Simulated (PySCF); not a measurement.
**Broadened absorption spectrum of Cu(THT)H**

Compound: Cu(THT)H, C₄H₉CuS (singlet state).
Structure used (PBE0-D3(BJ)/def2-SVP), in Å, numbered top down from 1:
```
atom  x, y, z in Å
Cu1    0.4163    1.4671   -2.2019
S2     0.4542    1.5266    0.0578
C3     1.4020   -0.0256    0.3827
C4     0.3893   -1.0519    0.8800
C5    -0.9412   -0.7497    0.2017
C6    -1.1740    0.7402    0.3815
H7     2.1896    0.1951    1.1161
H8     1.8768   -0.3325   -0.5592
H9     0.7407   -2.0744    0.6730
H10    0.2740   -0.9615    1.9726
H11   -0.8808   -0.9818   -0.8751
H12   -1.7689   -1.3366    0.6295
H13   -1.9061    1.1653   -0.3181
H14   -1.4773    0.9899    1.4097
H15    0.3724    1.3536   -3.7063
```

Theory: PySCF, TDDFT CAM-B3LYP/def2-SVPD, vertical, gas phase, core orbitals frozen in the response.

Computed states:

| state | E (eV) | f |
| --- | --- | --- |
| S1 | 4.59 | 0.061 |
| S2 | 5.04 | 0.092 |
| S3 | 5.24 | 0.0063 |
| S4 | 5.30 | 0.0032 |
| S5 | 5.31 | 0.0051 |
| S6 | 5.37 | 0.029 |
| S7 | 5.59 | 0.011 |
| S8 | 5.61 | 0.012 |
| S9 | 5.72 | 0.0009 |
| S10 | 5.77 | 0.025 |
| S11 | 5.85 | 0.0017 |
| S12 | 5.94 | 0.098 |
| S13 | 6.02 | 0.0011 |
| S14 | 6.03 | 0.0011 |
| S15 | 6.03 | 0.0015 |

Each state is given a Gaussian of 0.4 eV full width at half maximum, with ε(max) = 2.175×10⁸ f / Δν̃ (Δν̃ the width in cm⁻¹). The width is an assumption, not a result. The curve ends short of the highest state used, and states not computed would add to its high-energy end.

Question: What does the envelope look like, and where are its maxima?

Answer: 
```
E (eV)  ε (L mol⁻¹ cm⁻¹)
  3.99                 8
  4.03                17
  4.07                37
  4.11                74
  4.16               164
  4.20               289
  4.24               484
  4.28               766
  4.32              1148
  4.36              1627
  4.40              2183
  4.44              2773
  4.49              3469
  4.53              3916
  4.57              4211
  4.61              4338
  4.65              4323
  4.69              4230
  4.73              4147
  4.77              4163
  4.81              4345
  4.86              4830
  4.90              5377
  4.94              5972
  4.98              6510
  5.02              6892
  5.06              7059
  5.10              6997
  5.14              6739
  5.18              6349
  5.23              5783
  5.27              5343
  5.31              4952
  5.35              4628
  5.39              4374
  5.43              4192
```

Maxima: 268 nm (4.62 eV), ε about 4300, made up of S1 (93%) (hardly more than a shoulder); 245 nm (5.07 eV), ε about 7100, made up of S2 (86%) (ε in L mol⁻¹ cm⁻¹; maxima over ε = 5, shares over 10%).

Question: On this curve, what absorbance would a 10⁻³ mol/L sample give at 308 nm over a 1 cm path?

Answer: 308 nm is 4.025 eV, where ε is about 16 L mol⁻¹ cm⁻¹, so A = ε c l ≈ 0.016 (Beer–Lambert, with the gas-phase spectrum and the assumed width).

Question: Coming from long wavelengths, where does ε first pass 100 L mol⁻¹ cm⁻¹?

Answer: At about 300 nm (4.13 eV), 0.46 eV below S1.

Question: What would ε be at 5.07 eV, the highest of these maxima, with half the width (0.2 eV)?

Answer: About 11600 L mol⁻¹ cm⁻¹ against 7060, a factor of about 1.6; a lone state at its own centre would give exactly 2.

The TDDFT CAM-B3LYP/def2-SVPD run behind this (15 atoms in its input) took 90 s of wall time on one thread of Arm Neoverse V1, with a peak memory of 1.1 GiB. The host was shared with other jobs.
